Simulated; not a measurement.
Values are calculated unless marked as measured or tabulated.
Species: As0.5+. Configuration: [Ar] 3d10 4s2 4p(up 2, down 0.5) (fractional occupations, a model configuration).

Level of theory: non-relativistic Kohn-Sham, SCAN, spin-polarised, spherical densities, point nucleus; meta-GGA in the generalised Kohn-Sham scheme (a radial shooting solver on a logarithmic mesh with Libxc functionals).

Energy parts (hartree):
part                       energy
total                 -2235.86265
kinetic                2234.48824
electron-nucleus      -5343.33924
Hartree                 956.06861
exchange-correlation    -83.08025

Orbitals (lengths in bohr, moments of r in powers of bohr; r(90%) holds 90 % of the orbital's charge):
orbital  occ.  eigenvalue (hartree)       <r^4>   <1/r>  r(90%)
1s up       1             -425.4034  0.00002116   32.50  0.0826
1s down     1             -425.4003  0.00002116   32.50  0.0826
2s up       1             -53.83395    0.004354   7.178   0.319
2s down     1             -53.83334    0.004353   7.178   0.319
2p up       3             -48.07175    0.003064   7.136   0.291
2p down     3             -48.06934    0.003064   7.135   0.291
3s up       1              -7.13377      0.2897   2.333   0.906
3s down     1              -7.13122      0.2891   2.332   0.906
3p up       3              -5.16303      0.3532   2.210   0.951
3p down     3              -5.15957      0.3514   2.210   0.950
3d up       5              -1.73629      0.7857   1.912    1.13
3d down     5              -1.73017      0.7572   1.916    1.12
4s up       1              -0.71918       30.96  0.6688    2.92
4s down     1              -0.65634       30.97  0.6741    2.92
4p up       2              -0.36516       75.06  0.5425    3.64
4p down   0.5              -0.30504       85.18  0.5377    3.74

The highest occupied level is 4p down at -8.301 eV. The spin density at the nucleus is -0.2572 e/bohr^3 (1s -0.0845, 2s 0.0648, 3s 0.1427, 4s -0.3803), a Fermi contact field of -13.5 T. Virial ratio -V/T = 2.00062. Summed over all electrons, <r^2> = 35.04 bohr^2, which gives a Langevin (diamagnetic) susceptibility term of -27.8 x 10^-6 cm^3/mol. The density falls to 0.001 e/bohr^3 at r = 4.15 bohr. The electron density at the nucleus is 2.471e+04 e/bohr^3. Spin moment in Bohr magnetons: 1.5.

Cost: the run behind this took 0.37 s (wall time) on one thread (processor not recorded).
